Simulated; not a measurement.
Reactions of `FCC(=S)S`.

Computed with an electronic-structure code on PBE0-D4/def2-TZVP structures; ΔE is electronic, products minus reactants. CCSD(T)/CBS is the MP2 limit (def2-TZVPP, def2-QZVPP) plus CCSD(T) − MP2 in def2-TZVPP, frozen cores. This one scheme is used for every species, atoms too. Functionals use def2-TZVPP. Open shells (•) are unrestricted, without spin–orbit coupling. Spin–orbit coupling would lower the free atoms: a little for C, F, S. Each species was taken in one conformer, which may not be the lowest.

```csv
reaction,ωB97M-V (kJ/mol),r2SCAN-D4 (kJ/mol),B2PLYP (kJ/mol),PBE-D4 (kJ/mol),CCSD(T)/CBS(def2) (kJ/mol)
`FCC(=S)S` + H₂O → `OC(=S)S` + fluoromethane,-5,-6,-6,-5,7
`FCC(=S)S` → `[CH]F` + `S=CS`,378,405,377,399,380
`FCC(=S)S` + NH₃ → `NC(=S)CF` + H₂S,-50,-44,-45,-39,-39
`FCC(=S)S` → `FC1SCS1`,6,26,26,18,12
`FCC(=S)S` + `C#CCO` → `C#CCOCF` + `S=CS`,12,14,10,16,14
`FCC(=S)S` + `OBF` → `FBOCF` + `S=CS`,36,39,33,40,39
`FCC(=S)S` + CH₄ → `CC(=S)CF` + H₂S,13,28,20,32,14
`FCC(=S)S` → 2 C• + F• + 3 H• + 2 S•,2939,2953,2881,3053,2916
`FCC(=S)S` + H₂ → `S=CS` + fluoromethane,-38,-31,-45,-31,-39
```

Largest T1 diagnostic: 0.018, for `[CH]F`.

Wall-clock times of runs on species here (2 to 11 atoms): PBE-D4/def2-TZVPP single point (17 runs), 0.1 to 4.2 s each; PBE0-D4/def2-TZVP vibrational analysis (16 runs), 0.15 s to 3 min each. They ran on 2 to 4 threads of various AMD EPYC, Arm Neoverse and Intel Xeon processors (where recorded). Some hosts were shared, and the program was a development build.
